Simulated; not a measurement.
# Nudged elastic band run: BClH$_{5}$NO$_{2}$

Input:

```yaml
crystal:
  periodic: [false, false, false]
  atoms:
    - { symbol: B, position_ang: [-0.438586, -0.030456, -0.199555] }
    - { symbol: O, position_ang: [-0.612745, 0.353732, 1.132888] }
    - { symbol: H, position_ang: [-1.46403, 0.132768, 1.518723] }
    - { symbol: O, position_ang: [0.725658, 0.299765, -0.815514] }
    - { symbol: H, position_ang: [1.326142, 0.801763, -0.2485] }
    - { symbol: "N", position_ang: [-1.433541, -0.73753, -0.90515] }
    - { symbol: H, position_ang: [-2.311835, -1.051224, -0.522934] }
    - { symbol: H, position_ang: [-1.284364, -1.005627, -1.867856] }
    - { symbol: Cl, position_ang: [1.845367, 1.894349, 1.891533] }
    - { symbol: H, position_ang: [0.685233, 1.275261, 1.810965] }
basis:
  gaussian: { orbitals: def2-SVP }
hamiltonian:
  xc: pbe0
neb:
  order_check: false
  images: 5
  f_tol: 0.03
  max_iterations: 60
  final_atoms:
    - { symbol: B, position_ang: [-0.1276564, 0.53652177, -0.49514224] }
    - { symbol: O, position_ang: [-0.3932814, 0.08307648, 2.42768324] }
    - { symbol: H, position_ang: [-0.73215685, 0.97770766, 2.30676327] }
    - { symbol: O, position_ang: [1.11578881, 0.12150659, -0.11406365] }
    - { symbol: H, position_ang: [1.29135831, -0.80188252, -0.32061549] }
    - { symbol: "N", position_ang: [-1.08482014, -0.24616311, -1.14863102] }
    - { symbol: H, position_ang: [-0.98532524, -1.23845191, -1.31285287] }
    - { symbol: H, position_ang: [-2.00061915, 0.11870179, -1.36874683] }
    - { symbol: Cl, position_ang: [-0.50614011, 2.25009822, -0.15885874] }
    - { symbol: H, position_ang: [0.46015116, 0.13168601, 1.97906434] }
  initial_path:
    images:
      - { positions_ang: [[-0.438586, -0.030456, -0.199555], [-0.612745, 0.353732, 1.132888], [-1.46403, 0.132768, 1.518723], [0.725658, 0.299765, -0.815514], [1.326142, 0.801763, -0.2485], [-1.433541, -0.73753, -0.90515], [-2.311835, -1.051224, -0.522934], [-1.284364, -1.005627, -1.867856], [1.845367, 1.894349, 1.891533], [0.685233, 1.275261, 1.810965]] }
      - { positions_ang: [[-0.28363851, -0.01748583, -0.1193506], [-0.44437661, 0.29434425, 1.35125284], [-1.31497921, 0.04009517, 1.70868389], [0.91514138, 0.21329839, -0.73537416], [1.44219479, 0.23633067, -0.36985968], [-1.37219979, -0.54961851, -0.87679745], [-2.1618424, -1.04368345, -0.57726126], [-1.35947001, -0.48496048, -1.75963318], [1.20340696, 1.96705288, 1.43362175], [0.4130624, 1.27742792, 1.73931785]] }
      - { positions_ang: [[-0.12869101, -0.00451567, -0.03914621], [-0.27600822, 0.23495649, 1.56961768], [-1.16592842, -0.05257766, 1.89864477], [1.10462476, 0.12683178, -0.65523431], [1.55824757, -0.32910166, -0.49121936], [-1.31085859, -0.36170702, -0.8484449], [-2.0118498, -1.03614291, -0.63158851], [-1.43457602, 0.03570603, -1.65141036], [0.56144692, 2.03975677, 0.9757105], [0.1408918, 1.27959484, 1.6676707]] }
      - { positions_ang: [[0.02625648, 0.0084545, 0.04105819], [-0.10763983, 0.17556874, 1.78798252], [-1.01687762, -0.1452505, 2.08860566], [1.29410814, 0.04036518, -0.57509447], [1.67430036, -0.89453399, -0.61257903], [-1.24951738, -0.17379553, -0.82009236], [-1.8618572, -1.02860236, -0.68591577], [-1.50968204, 0.55637255, -1.54318754], [-0.08051312, 2.11246065, 0.51779925], [-0.1312788, 1.28176177, 1.59602356]] }
      - { positions_ang: [[-0.02504781, 0.18447692, -0.13767529], [-0.20285369, 0.14473799, 2.00121609], [-0.9219707, 0.22906889, 2.16132486], [1.23466837, 0.06741231, -0.42141753], [1.54665301, -0.86365016, -0.51525785], [-1.1946183, -0.19791806, -0.92960525], [-1.56967988, -1.09855221, -0.8948948], [-1.67332774, 0.4104823, -1.48504064], [-0.22238878, 2.15833984, 0.29224658], [0.06586452, 0.89840318, 1.72370382]] }
      - { positions_ang: [[-0.07635211, 0.36049935, -0.31640877], [-0.29806755, 0.11390723, 2.21444967], [-0.82706377, 0.60338828, 2.23404406], [1.17522859, 0.09445945, -0.26774059], [1.41900566, -0.83276634, -0.41793667], [-1.13971922, -0.22204058, -1.03911813], [-1.27750256, -1.16850206, -1.10387384], [-1.83697344, 0.26459205, -1.42689374], [-0.36426444, 2.20421903, 0.06669392], [0.26300784, 0.5150446, 1.85138408]] }
      - { positions_ang: [[-0.1276564, 0.53652177, -0.49514224], [-0.3932814, 0.08307648, 2.42768324], [-0.73215685, 0.97770766, 2.30676327], [1.11578881, 0.12150659, -0.11406365], [1.29135831, -0.80188252, -0.32061549], [-1.08482014, -0.24616311, -1.14863102], [-0.98532524, -1.23845191, -1.31285287], [-2.00061915, 0.11870179, -1.36874683], [-0.50614011, 2.25009822, -0.15885874], [0.46015116, 0.13168601, 1.97906434]] }
```

Launched with:

```bash
$ dft run input.yaml --threads 2 --pin off --max-ram 3072MiB --backend cpu --events-out ev --progress --plain --runs-dir out
```

Output, in part (warnings, iteration lines):

```
NEB end point (image 0): max|allowed force component| = 2.019e-2 eV/Å (the criterion of neb.relax_end_points is 1.000e-2)
NEB end point (image 6): max|allowed force component| = 6.476e-3 eV/Å (the criterion of neb.relax_end_points is 1.000e-2)
NEB iter   1: max|band force component| = 5.101e1 eV/Å  barrier→ = 11.6839 eV  barrier← = 11.2046 eV  Δτ_max = 0.2000 Å  (184 SCF iters)
NEB iter   2: max|band force component| = 7.724e0 eV/Å  barrier→ = 2.6085 eV  barrier← = 2.1293 eV  Δτ_max = 0.2000 Å  (168 SCF iters)
NEB iter   3: max|band force component| = 4.245e0 eV/Å  barrier→ = 1.8230 eV  barrier← = 1.3437 eV  Δτ_max = 0.1974 Å  (142 SCF iters)
NEB iter   4: max|band force component| = 1.684e0 eV/Å  barrier→ = 1.6303 eV  barrier← = 1.1511 eV  Δτ_max = 0.1968 Å  (145 SCF iters)
NEB iter   5: max|band force component| = 1.125e0 eV/Å  barrier→ = 1.4443 eV  barrier← = 0.9650 eV  Δτ_max = 0.1938 Å  (143 SCF iters)
NEB iter   6: max|band force component| = 2.938e0 eV/Å  barrier→ = 1.3166 eV  barrier← = 0.8373 eV  Δτ_max = 0.1011 Å  (153 SCF iters)
NEB iter   7: max|band force component| = 1.152e0 eV/Å  barrier→ = 1.2053 eV  barrier← = 0.7261 eV  Δτ_max = 0.2000 Å  (148 SCF iters)
NEB iter   8: max|band force component| = 1.250e0 eV/Å  barrier→ = 1.1070 eV  barrier← = 0.6277 eV  Δτ_max = 0.1001 Å  (155 SCF iters)
NEB iter   9: max|band force component| = 1.283e0 eV/Å  barrier→ = 1.0520 eV  barrier← = 0.5728 eV  Δτ_max = 0.0501 Å  (149 SCF iters)
NEB iter  10: max|band force component| = 8.953e-1 eV/Å  barrier→ = 1.0372 eV  barrier← = 0.5580 eV  Δτ_max = 0.0501 Å  (150 SCF iters)
NEB iter  11: max|band force component| = 6.426e-1 eV/Å  barrier→ = 1.0196 eV  barrier← = 0.5404 eV  Δτ_max = 0.0500 Å  (149 SCF iters)
NEB iter  12: max|band force component| = 5.010e-1 eV/Å  barrier→ = 1.0125 eV  barrier← = 0.5333 eV  Δτ_max = 0.0999 Å  (142 SCF iters)
NEB iter  13: max|band force component| = 4.864e-1 eV/Å  barrier→ = 0.9894 eV  barrier← = 0.5102 eV  CI = image 4  Δτ_max = 0.0991 Å  (140 SCF iters)
NEB iter  14: max|band force component| = 1.433e0 eV/Å  barrier→ = 1.1352 eV  barrier← = 0.6559 eV  CI = image 4  Δτ_max = 0.0502 Å  (138 SCF iters)
NEB iter  15: max|band force component| = 1.307e0 eV/Å  barrier→ = 1.1934 eV  barrier← = 0.7142 eV  CI = image 4  Δτ_max = 0.1003 Å  (148 SCF iters)
NEB iter  16: max|band force component| = 9.759e-1 eV/Å  barrier→ = 1.2876 eV  barrier← = 0.8083 eV  CI = image 4  Δτ_max = 0.1978 Å  (142 SCF iters)
NEB iter  17: max|band force component| = 1.117e0 eV/Å  barrier→ = 1.4534 eV  barrier← = 0.9742 eV  CI = image 4  Δτ_max = 0.1015 Å  (147 SCF iters)
NEB iter  18: max|band force component| = 9.644e-1 eV/Å  barrier→ = 1.5139 eV  barrier← = 1.0346 eV  CI = image 4  Δτ_max = 0.1983 Å  (147 SCF iters)
NEB iter  19: max|band force component| = 9.583e-1 eV/Å  barrier→ = 1.5499 eV  barrier← = 1.0707 eV  CI = image 4  Δτ_max = 0.1232 Å  (147 SCF iters)
NEB iter  20: max|band force component| = 7.155e-1 eV/Å  barrier→ = 1.4976 eV  barrier← = 1.0184 eV  CI = image 4  Δτ_max = 0.0502 Å  (143 SCF iters)
NEB iter  21: max|band force component| = 5.316e-1 eV/Å  barrier→ = 1.4620 eV  barrier← = 0.9828 eV  CI = image 4  Δτ_max = 0.1200 Å  (143 SCF iters)
NEB iter  22: max|band force component| = 2.025e-1 eV/Å  barrier→ = 1.4523 eV  barrier← = 0.9730 eV  CI = image 4  Δτ_max = 0.0409 Å  (144 SCF iters)
NEB iter  23: max|band force component| = 9.750e-2 eV/Å  barrier→ = 1.4457 eV  barrier← = 0.9665 eV  CI = image 4  Δτ_max = 0.0559 Å  (126 SCF iters)
NEB iter  24: max|band force component| = 1.178e-1 eV/Å  barrier→ = 1.4416 eV  barrier← = 0.9624 eV  CI = image 4  Δτ_max = 0.0279 Å  (140 SCF iters)
NEB iter  25: max|band force component| = 7.927e-2 eV/Å  barrier→ = 1.4398 eV  barrier← = 0.9606 eV  CI = image 4  Δτ_max = 0.0279 Å  (138 SCF iters)
NEB iter  26: max|band force component| = 8.464e-2 eV/Å  barrier→ = 1.4386 eV  barrier← = 0.9594 eV  CI = image 4  Δτ_max = 0.0279 Å  (134 SCF iters)
NEB iter  27: max|band force component| = 7.632e-2 eV/Å  barrier→ = 1.4371 eV  barrier← = 0.9579 eV  CI = image 4  Δτ_max = 0.0279 Å  (127 SCF iters)
NEB iter  28: max|band force component| = 6.135e-2 eV/Å  barrier→ = 1.4356 eV  barrier← = 0.9564 eV  CI = image 4  Δτ_max = 0.0558 Å  (125 SCF iters)
NEB iter  29: max|band force component| = 4.877e-1 eV/Å  barrier→ = 1.4324 eV  barrier← = 0.9531 eV  CI = image 4  Δτ_max = 0.0279 Å  (137 SCF iters)
NEB iter  30: max|band force component| = 1.495e-1 eV/Å  barrier→ = 1.4303 eV  barrier← = 0.9510 eV  CI = image 4  Δτ_max = 0.0575 Å  (134 SCF iters)
NEB iter  31: max|band force component| = 1.186e0 eV/Å  barrier→ = 1.4252 eV  barrier← = 0.9460 eV  CI = image 4  Δτ_max = 0.0287 Å  (141 SCF iters)
NEB iter  32: max|band force component| = 2.927e-1 eV/Å  barrier→ = 1.4228 eV  barrier← = 0.9435 eV  CI = image 4  Δτ_max = 0.0558 Å  (135 SCF iters)
NEB iter  33: max|band force component| = 8.061e-2 eV/Å  barrier→ = 1.4191 eV  barrier← = 0.9399 eV  CI = image 4  Δτ_max = 0.1108 Å  (145 SCF iters)
NEB iter  34: max|band force component| = 1.022e0 eV/Å  barrier→ = 1.4109 eV  barrier← = 0.9317 eV  CI = image 4  Δτ_max = 0.0564 Å  (140 SCF iters)
NEB iter  35: max|band force component| = 1.191e-1 eV/Å  barrier→ = 1.4015 eV  barrier← = 0.9222 eV  CI = image 4  Δτ_max = 0.1113 Å  (138 SCF iters)
NEB iter  36: max|band force component| = 1.537e-1 eV/Å  barrier→ = 1.3816 eV  barrier← = 0.9024 eV  CI = image 4  Δτ_max = 0.0559 Å  (142 SCF iters)
NEB iter  37: max|band force component| = 1.763e-1 eV/Å  barrier→ = 1.3679 eV  barrier← = 0.8886 eV  CI = image 4  Δτ_max = 0.0560 Å  (144 SCF iters)
NEB iter  38: max|band force component| = 6.259e-1 eV/Å  barrier→ = 1.3515 eV  barrier← = 0.8722 eV  CI = image 4  Δτ_max = 0.0279 Å  (143 SCF iters)
NEB iter  39: max|band force component| = 2.204e-1 eV/Å  barrier→ = 1.3422 eV  barrier← = 0.8629 eV  CI = image 4  Δτ_max = 0.0561 Å  (139 SCF iters)
NEB iter  40: max|band force component| = 2.634e-1 eV/Å  barrier→ = 1.3274 eV  barrier← = 0.8482 eV  CI = image 4  Δτ_max = 0.1108 Å  (145 SCF iters)
NEB iter  41: max|band force component| = 3.521e-1 eV/Å  barrier→ = 1.2685 eV  barrier← = 0.7893 eV  CI = image 4  Δτ_max = 0.0564 Å  (143 SCF iters)
NEB iter  42: max|band force component| = 4.084e-1 eV/Å  barrier→ = 1.2354 eV  barrier← = 0.7562 eV  CI = image 4  Δτ_max = 0.1152 Å  (143 SCF iters)
NEB iter  43: max|band force component| = 5.288e-1 eV/Å  barrier→ = 1.1682 eV  barrier← = 0.6890 eV  CI = image 4  Δτ_max = 0.1110 Å  (142 SCF iters)
NEB iter  44: max|band force component| = 7.105e-1 eV/Å  barrier→ = 1.1385 eV  barrier← = 0.6593 eV  CI = image 4  Δτ_max = 0.1969 Å  (141 SCF iters)
NEB iter  45: max|band force component| = 9.291e-1 eV/Å  barrier→ = 1.1527 eV  barrier← = 0.6735 eV  CI = image 4  Δτ_max = 0.2000 Å  (149 SCF iters)
NEB iter  46: max|band force component| = 1.072e0 eV/Å  barrier→ = 1.3148 eV  barrier← = 0.8355 eV  CI = image 4  Δτ_max = 0.1005 Å  (147 SCF iters)
NEB iter  47: max|band force component| = 1.321e0 eV/Å  barrier→ = 1.2664 eV  barrier← = 0.7872 eV  CI = image 4  Δτ_max = 0.0998 Å  (139 SCF iters)
NEB iter  48: max|band force component| = 1.004e0 eV/Å  barrier→ = 1.2313 eV  barrier← = 0.7521 eV  CI = image 4  Δτ_max = 0.1056 Å  (143 SCF iters)
NEB iter  49: max|band force component| = 7.302e-1 eV/Å  barrier→ = 1.1772 eV  barrier← = 0.6979 eV  CI = image 4  Δτ_max = 0.1405 Å  (142 SCF iters)
NEB iter  50: max|band force component| = 2.643e-1 eV/Å  barrier→ = 1.1748 eV  barrier← = 0.6956 eV  CI = image 4  Δτ_max = 0.1107 Å  (147 SCF iters)
NEB iter  51: max|band force component| = 7.305e-1 eV/Å  barrier→ = 1.2149 eV  barrier← = 0.7356 eV  CI = image 4  Δτ_max = 0.0551 Å  (143 SCF iters)
NEB iter  52: max|band force component| = 5.067e-1 eV/Å  barrier→ = 1.1817 eV  barrier← = 0.7024 eV  CI = image 4  Δτ_max = 0.1098 Å  (144 SCF iters)
NEB iter  53: max|band force component| = 3.665e-1 eV/Å  barrier→ = 1.1204 eV  barrier← = 0.6412 eV  CI = image 4  Δτ_max = 0.1101 Å  (143 SCF iters)
NEB iter  54: max|band force component| = 3.868e-1 eV/Å  barrier→ = 1.1091 eV  barrier← = 0.6299 eV  CI = image 4  Δτ_max = 0.1101 Å  (136 SCF iters)
NEB iter  55: max|band force component| = 4.600e-1 eV/Å  barrier→ = 1.1230 eV  barrier← = 0.6438 eV  CI = image 4  Δτ_max = 0.1979 Å  (144 SCF iters)
NEB iter  56: max|band force component| = 6.074e-1 eV/Å  barrier→ = 1.1928 eV  barrier← = 0.7136 eV  CI = image 4  Δτ_max = 0.1981 Å  (148 SCF iters)
NEB iter  57: max|band force component| = 7.338e-1 eV/Å  barrier→ = 1.2827 eV  barrier← = 0.8035 eV  CI = image 4  Δτ_max = 0.0997 Å  (149 SCF iters)
NEB iter  58: max|band force component| = 7.397e-1 eV/Å  barrier→ = 1.2661 eV  barrier← = 0.7868 eV  CI = image 4  Δτ_max = 0.0996 Å  (148 SCF iters)
NEB iter  59: max|band force component| = 7.206e-1 eV/Å  barrier→ = 1.2166 eV  barrier← = 0.7374 eV  CI = image 4  Δτ_max = 0.0998 Å  (144 SCF iters)
NEB iter  60: max|band force component| = 5.611e-1 eV/Å  barrier→ = 1.1669 eV  barrier← = 0.6876 eV  CI = image 4  Δτ_max = 0.0997 Å  (145 SCF iters)
Error: NEB band did not converge after 60 iterations: max|band force component| = 5.61e-1 eV/Å (threshold 3.0e-2); raise `neb.max_iterations` in a new run, which can start from the last band evaluated (`neb.initial_path`, with `crystal.atoms` and `neb.final_atoms` set to its first and last images), …
```

It did not converge within its limit. The band didn't meet its force threshold, so its energies are provisional: the largest band force was still 0.56 eV/Å, and over the last iterations the top moved between 1.17 and 1.27 eV. Neighbouring images lie up to 2.3 Å apart, so the band is torn or far too coarse. The orbitals stay closed-shell, which can raise the energy where a bond breaks towards radicals; this wasn't checked here.

Final band (atoms are numbered from 1 in the order of the input):

```tsv
image	path coordinate (Å)	energy (kJ/mol)	B1–O2 (Å)	Cl9–H10 (Å)	B1–Cl9 (Å)
0	0.00	0.0	1.40	1.32	3.65
1	1.92	8.1	1.40	1.31	3.62
2	3.83	46.5	1.39	1.29	3.50
3	5.75	55.8	1.39	1.31	3.45
4	7.65	112.6	1.59	1.91	2.12
5	9.91	51.1	3.04	3.58	1.78
6	12.17	46.2	2.97	3.16	1.79
```

The run took 7 min on 2 threads of Intel(R) Xeon(R) Platinum 8559C (Emerald Rapids) (shared host), peak memory 0.24 GiB.
